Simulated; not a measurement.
All-electron atom: Pa51+ in [Kr] 4d4.

Calculated with a radial shooting solver on a logarithmic mesh with Libxc functionals: scalar-relativistic Kohn-Sham, r2SCAN, spin-polarised, spherical densities, finite nucleus; open shells are filled with parallel spins first (spin-orbit coupling, left out, can overturn this in heavy ions); meta-GGA in the generalised Kohn-Sham scheme; Fermi nuclear charge, rms radius 5.6995 fm.

Energy parts (eV):
| part | energy |
|---|---|
| total | -688614.33 |
| kinetic | 813734.37 |
| electron-nucleus | -1629487.50 |
| Hartree | 136821.11 |
| exchange-correlation | -9682.31 |

Orbitals (lengths in bohr, moments of r in powers of bohr):
orbital,occ.,eigenvalue (eV),<r^4>
1s up,1,-115649.5,2.079e-07
1s down,1,-115649.5,2.079e-07
2s up,1,-23711.12,0.00002852
2s down,1,-23702.14,0.00002851
2p up,3,-20217.20,0.00002566
2p down,3,-20209.70,0.00002564
3s up,1,-7863.671,0.0009584
3s down,1,-7861.416,0.0009558
3p up,3,-6880.734,0.001113
3p down,3,-6877.741,0.001108
3d up,5,-6034.370,0.0008366
3d down,5,-6027.867,0.0008346
4s up,1,-3612.788,0.01434
4s down,1,-3592.344,0.01440
4p up,3,-3253.215,0.01760
4p down,3,-3233.177,0.01769
4d up,4,-2914.282,0.01814
4d down,0,-2893.944,0.01824

The highest occupied level is 4d up at -2914.3 eV. For comparison, the ionisation energy in NIST's Atomic Spectra Database is 2968 eV (theoretical). In exact Kohn-Sham theory the highest level is minus the ionisation energy, but local and semilocal functionals leave it too shallow, through self-interaction and a potential that decays too fast; potentials with the right tail come closer. Summed over all electrons, <r^2> = 1.785 bohr^2, which gives a Langevin (diamagnetic) susceptibility term of -1.41 x 10^-6 cm^3/mol.

The run behind this took 0.17 s of wall time on one thread (processor not recorded).
